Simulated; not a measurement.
Species: the manganese ion Mn4+. Configuration: [Ar] 3d3 (the NIST ground configuration). Calculated with a radial shooting solver on a logarithmic mesh with Libxc functionals: Dirac Kohn-Sham, PBE, spin-unpolarised, spherical densities, finite nucleus; open shells fill j = l - 1/2 first; Fermi nuclear charge, rms radius 3.7057 fm.

Unscreened Slater integrals over Kohn-Sham orbitals (eV). Large and small components are both included. Empty in this configuration: 3d5/2.

integral          value
F0(3d3/2,3d3/2)  25.754
F2(3d3/2,3d3/2)  12.288
F0(3d3/2,3p3/2)  26.789
F2(3d3/2,3p3/2)  12.939
G1(3d3/2,3p3/2)  15.932
G3(3d3/2,3p3/2)  9.7827
F0(3d3/2,3p1/2)  26.903
G1(3d3/2,3p1/2)  16.030
F0(3d3/2,3s1/2)  27.369
G2(3d3/2,3s1/2)  12.261
F0(3d3/2,3d5/2)  25.720
F2(3d3/2,3d5/2)  12.274
G2(3d3/2,3d5/2)  12.265
G4(3d3/2,3d5/2)  7.7083
F0(3p3/2,3p3/2)  28.112
F2(3p3/2,3p3/2)  14.158
F0(3p3/2,3p1/2)  28.237
G2(3p3/2,3p1/2)  14.209
F0(3p3/2,3s1/2)  28.726
G1(3p3/2,3s1/2)  19.100
F0(3p3/2,3d5/2)  26.752
F2(3p3/2,3d5/2)  12.925
G1(3p3/2,3d5/2)  15.924
G3(3p3/2,3d5/2)  9.7768
F0(3p1/2,3p1/2)  28.363
F0(3p1/2,3s1/2)  28.857
G1(3p1/2,3s1/2)  19.173
F0(3p1/2,3d5/2)  26.866
G3(3p1/2,3d5/2)  9.8193
F0(3s1/2,3s1/2)  29.398
F0(3s1/2,3d5/2)  27.330
G2(3s1/2,3d5/2)  12.249
F0(3d5/2,3d5/2)  25.686
F2(3d5/2,3d5/2)  12.260
F4(3d5/2,3d5/2)  7.7055

Timing: the calculation behind this took 0.12 s (wall time) on one thread (processor not recorded).
